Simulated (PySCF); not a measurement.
Geometry:
```csv
atom,x (Å),y (Å),z (Å)
C1,3.388,-0.246,0.238
C2,2.400,-0.731,-0.516
C3,1.023,-1.028,-0.002
P4,-0.181,0.210,-0.580
C5,0.282,1.837,0.029
C6,-1.868,-0.225,-0.139
C7,-2.735,-0.443,-1.137
C8,-2.181,-0.323,1.324
H9,3.256,-0.042,1.306
H10,4.379,-0.060,-0.184
H11,2.579,-0.944,-1.576
H12,0.648,-2.007,-0.345
H13,0.983,-1.020,1.100
H14,-0.113,0.237,-1.988
H15,0.198,1.854,1.126
H16,-0.388,2.594,-0.401
H17,1.322,2.047,-0.257
H18,-2.459,-0.362,-2.192
H19,-3.774,-0.715,-0.919
H20,-3.241,-0.574,1.467
H21,-1.988,0.626,1.851
H22,-1.583,-1.106,1.819
```

Total charge +1.

Geometry: PBE0-D3(BJ)/def2-SVP; GIAO absolute shieldings from PySCF 2.14, gas phase, non-relativistic, averaged over equivalent atoms.

At PBE0/pcSseg-1 (213 basis functions, 26 s wall time on 1 thread of an AMD EPYC 9R45, shared host):
```csv
atoms,σ (ppm)
C7,32.6
C1,41.4
C6,53.0
C2,57.5
C3,154.6
C8,165.5
C5,182.4
P4,316.4
H19,24.43
H18,24.63
H10,24.84
H9,25.06
H11,25.49
H14,25.71
H12,28.19
H13,28.42
H20/H21/H22,29.03
H15/H16/H17,29.39
```

Problem. Predict the values at wB97X-D/pcSseg-1 on the same geometry.

Solution. 
| atoms | σ at wB97X-D/pcSseg-1 | change |
| --- | --- | --- |
| C7 | 31.4 | -1.2 |
| C1 | 40.9 | -0.5 |
| C6 | 53.6 | +0.6 |
| C2 | 57.2 | -0.3 |
| C3 | 155.8 | +1.2 |
| C8 | 166.0 | +0.5 |
| C5 | 182.3 | -0.1 |
| P4 | 313.7 | -2.7 |
| H19 | 24.53 | +0.10 |
| H18 | 24.74 | +0.11 |
| H10 | 24.95 | +0.11 |
| H9 | 25.17 | +0.11 |
| H11 | 25.62 | +0.13 |
| H14 | 25.86 | +0.15 |
| H12 | 28.43 | +0.24 |
| H13 | 28.59 | +0.17 |
| H20/H21/H22 | 29.17 | +0.14 |
| H15/H16/H17 | 29.52 | +0.13 |

The largest change is at P4 (phosphorus bonded to 3 C, H). Cost: 213 basis functions, 25 s wall time on 1 thread of an AMD EPYC 9R45, shared host. The order of the carbon signals is the same at both levels.
